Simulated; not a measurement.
Values are calculated unless marked as measured or tabulated.
U3+, 89 electrons, occupied as [Rn] 5f3. Code: a radial shooting solver on a logarithmic mesh with Libxc functionals. Model: scalar-relativistic Kohn-Sham, PBE, spin-polarised, spherical densities, point nucleus; open shells are filled with parallel spins first (spin-orbit coupling, left out, can overturn this in heavy ions). Some entries of the table are withheld. Estimate them.

orbital,occ.,eigenvalue (Ry),r(max) (bohr),<r^2> (bohr^2)
1s down,1,-8535.661,0.008112,0.0002612
1s up,1,-8535.660,0.008112,0.0002612
2s up,1,-1597.286,0.04826,0.003904
2s down,1,-1597.286,0.04826,0.003904
2p up,3,-1326.297,0.04127,0.003497
2p down,3,-1326.297,0.04127,0.003497
3s up,1,-404.5309,0.1366,0.02501
3s down,1,-404.5115,0.1366,0.02501
3p up,3,-329.3483,0.1395,0.02686
3p down,3,-329.3280,0.1395,0.02685
3d up,5,-264.3720,0.1140,0.02237
3d down,5,-264.3564,0.1140,0.02236
4s up,1,-104.3295,0.3043,0.1155
4s down,1,-104.3167,0.3043,0.1156
4p up,3,-79.78404,0.3254,0.1350
4p down,3,-79.77350,0.3254,0.1350
4d up,5,-55.15984,0.3285,0.1474
4d down,5,-55.14841,0.3285,0.1474
4f up,7,-29.06228,0.2855,0.1473
4f down,7,-29.04369,0.2856,0.1472
5s up,1,-24.49050,0.6331,0.4976
5s down,1,-24.42520,0.6327,0.4962
5p up,3,-16.92656,0.7041,0.6344
5p down,3,-16.83735,0.7033,0.6321
5d up,5,-8.98516,0.7972,0.8879
5d down,5,-8.86949,0.7954,0.8841
6s up,1,-5.23511,1.348,2.384
6s down,1,-5.10635,1.350,2.406
6p up,3,-3.38895,1.603,3.530
6p down,3,-3.28645,1.611,3.594
5f up,3,-1.94313,1.059,(1)
5f down,0,-1.81862,1.058,(2)

Answer. 
(1) 5f up <r^2> (bohr^2): 2.379
(2) 5f down <r^2> (bohr^2): 2.472

Cost: the calculation behind this needed 0.3 s of wall time on one thread (processor not recorded).
